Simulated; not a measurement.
Valence configurations of the berkelium ion Bk+ (all share [Rn]). Calculated with a radial shooting solver on a logarithmic mesh with Libxc functionals: scalar-relativistic Kohn-Sham, PBE, spin-polarised, spherical densities, finite nucleus; open shells are filled with parallel spins first (spin-orbit coupling, left out, can overturn this in heavy ions); Fermi nuclear charge, rms radius 5.82 fm (estimated from 0.836 A^(1/3) + 0.57 fm). Energies are relative to 5f9 7s1; eigenvalues in eV for spin up.

valence          E (eV)  moment (Bohr magnetons)    e(5f)    e(6d)   e(7p)    e(7s)
5f9 7s1           0.000                        6  -11.201        -       -   -9.648
5f9.5 7s0.5       0.939                        5   -8.714        -       -   -8.827
5f9 6d0.5 7s0.5   1.323                        6  -10.658   -6.676       -   -9.350
5f8 7s2           1.354                        6  -16.859        -       -  -10.809
5f8 6d1 7s1       2.319                        8  -15.379   -8.444       -  -10.576
5f10              2.460                        4   -6.538        -       -        -
5f9 6d1           2.671                        6  -10.151   -6.355       -        -
5f9 7p1           4.281                        6  -12.792        -  -6.261        -
5f8 7s1 7p1       5.285                        8  -18.326        -  -7.082  -12.130
5f7 6d1 7s1 7p1  10.622                       10  -22.790  -11.845  -7.396  -12.917

NIST lists [Rn] 5f9 7s1 as the ground configuration; this level of theory agrees among the configurations tried. The energies are those of spherical high-spin densities, not of single terms.

Cost: 10 timed runs behind this took 0.28 to 0.32 s of wall time each (median 0.3 s), on one thread (processor not recorded).
